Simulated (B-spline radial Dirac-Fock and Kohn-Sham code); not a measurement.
X-ray scattering factor of Md³⁹⁺

System: the Md³⁹⁺ ion, [Kr] 4d10 4f14 5s2.

Level of theory: Dirac-Fock orbitals of the configuration average with a finite nucleus; an atomic code on a B-spline grid. f₀ is the Fourier transform of the spherical electron density, S the Waller-Hartree incoherent function, and s = sin θ/λ. The electron scattering factor follows from the Mott-Bethe formula f_e = 0.023934 Å⁻¹·(Z − f₀)/s².

```
s (Å⁻¹)      f₀       S  f_e (Å)
      0  62.000   0.000        –
   0.05  61.925   0.064  374.089
    0.1  61.701   0.254   94.059
   0.15  61.330   0.564   42.198
    0.2  60.817   0.987   24.044
   0.25  60.167   1.511   15.637
    0.3  59.389   2.125   11.066
   0.35  58.489   2.815    8.306
    0.4  57.479   3.566    6.510
   0.45  56.368   4.366    5.275
    0.5  55.167   5.202    4.388
    0.6  52.545   6.942    3.221
    0.7  49.706   8.720    2.505
    0.8  46.742  10.498    2.029
    0.9  43.739  12.254    1.692
      1  40.770  13.978    1.442
    1.1  37.894  15.665    1.248
    1.2  35.159  17.306    1.094
    1.4  30.231  20.420    0.864
    1.6  26.114  23.274    0.700
    1.8  22.803  25.874    0.578
      2  20.210  28.268    0.483
    2.5  16.034  33.648    0.325
      3  13.662  38.276    0.232
    3.5  11.897  42.019    0.174
      4  10.303  44.910    0.136
      5   7.632  48.984    0.089
      6   5.962  51.822    0.063
```

f₀ starts at the number of electrons, 62, and has fallen to half at s ≈ 1.37 Å⁻¹. The sum of ⟨r²⟩ over the electrons is 4.076 bohr². For an ion f_e diverges as s goes to zero, because of the net charge.

Values without a named source are computed, but for edge energies of neutral atoms, which are taken from tables.
